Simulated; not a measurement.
Polarisability of the protactinium ion Pa4+, [Rn] 5f1, at imaginary frequency. Calculated with a radial shooting solver on a logarithmic mesh with Libxc functionals: scalar-relativistic Kohn-Sham, exchange-only LDA, spin-polarised, spherical densities, finite nucleus; open shells are filled with parallel spins first (spin-orbit coupling, left out, can overturn this in heavy ions); Fermi nuclear charge, rms radius 5.6995 fm. Response by self-consistent Sternheimer equations with the Hartree and adiabatic exchange-only LDA kernel, the relativistic mass of each level held fixed and spin-orbit coupling left out.

w (hartree)  alpha1(iw) (bohr^3)
0.00266                    8.116
0.0143                     8.111
0.0360                     8.088
0.0697                     8.017
0.118                      7.865
0.186                      7.610
0.280                      7.243
0.413                      6.716
0.605                      5.934
0.892                      4.820
1.35                       3.460
2.12                       2.136
3.59                       1.106
6.94                      0.4321
17.5                      0.1017

Static values: alpha1 = 8.116 bohr^3 (1.203 angstrom^3; uncoupled 14.67). C6 = 56.06, triple-dipole C9 = 311.1 atomic units. One-pole (London) frequency 4 C6 / (3 alpha1^2) = 1.135 hartree, against 1.355 for minus the highest occupied eigenvalue.

The calculation behind this took 1.6 s of wall time on one thread (processor not recorded).
